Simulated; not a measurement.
`C[SiH](N)[GaH2]` + `C1CO1` → `[GaH2][CH]1CO1` + `C[SiH2]N` at 400 K and 1 bar (formal exchange of groups at a Ga–Si bond).

Isolated molecules relaxed with PBE0-D4/def2-TZVP; ΔE leaves out vibrations. CCSD(T)/CBS is the MP2 limit (def2-TZVPP, def2-QZVPP) plus CCSD(T) − MP2 in def2-TZVPP, frozen cores. For Ga outer-core shells are correlated without core-valence functions, which leaves a few kJ/mol of doubt a bond. Scalar relativity is left out up to krypton. One conformer a species, not always the lowest.

| species | CCSD(T)/CBS energy (Eh) | H − E (kJ/mol) | S (J/(mol·K)) |
| --- | --- | --- | --- |
| `C[SiH](N)[GaH2]` | -2310.60928 | 261.8 | 416.5 |
| `C1CO1` | -153.62649 | 167.7 | 257.7 |
| `[GaH2][CH]1CO1` | -2078.14528 | 185.3 | 345.8 |
| `C[SiH2]N` | -386.08232 | 236.0 | 334.0 |

H − E and S are ideal-gas, rigid-rotor, harmonic terms from PBE0-D4/def2-TZVP, for one conformer and one mirror image of each species. 1 Eh = 2625.50 kJ/mol, R = 8.31446 J/(mol·K).

**Question.** By hand: ΔE, ΔH, ΔS and ΔG.

**Answer.** ΔE = (-2078.14528) + (-386.08232) − (-2310.60928) − (-153.62649) = 0.00817 Eh = 21.5 kJ/mol. Δ(H − E) = 185.3 + 236.0 − 261.8 − 167.7 = -8.2, so ΔH = 13.3 kJ/mol. ΔS = 345.8 + 334.0 − 416.5 − 257.7 = 5.6 J/(mol·K). ΔG = 13.3 − 400 × (5.6)/1000 = 11.1 kJ/mol.

**Question.** By hand: the equilibrium constant, and the temperature at which ΔG would vanish if ΔH and ΔS stayed fixed.

**Answer.** log₁₀ K = −ΔG/(RT ln 10) = -1.4. ΔG = 0 at ΔH/ΔS = 2375 K, though so small a ΔS makes that figure unsure.

The number of gas molecules stays the same, so ΔS is small and ΔH decides. A doubt of 5 kJ/mol in ΔE shifts log₁₀ K by 0.7 here. Other conformers and mirror images would add mixing entropy, several J/(mol·K) or more a flexible species. These are equilibria of isolated gas molecules and say nothing of rates. Largest T1 diagnostic: 0.013 (customary marks: 0.02 for closed shells, 0.045 for open ones).

Wall times of runs on species here (7 to 12 atoms): PBE0-D4/def2-TZVPP single point (4 runs), 1.4 to 4.2 s each; MP2/def2-QZVPP single point (4 runs), 7 to 30 s each; PBE0-D4/def2-TZVP relaxation (4 runs), 6.5 s to 1.7 min each; CCSD(T)/def2-TZVPP single point (4 runs), 5.5 s to 3.9 min each; PBE0-D4/def2-TZVP vibrational analysis (4 runs), 15 s to 2.8 min each. They ran on 2 to 4 threads of Arm Neoverse V1 or Arm Neoverse V2 (where recorded). Some hosts were shared with other jobs. The program was a development build.
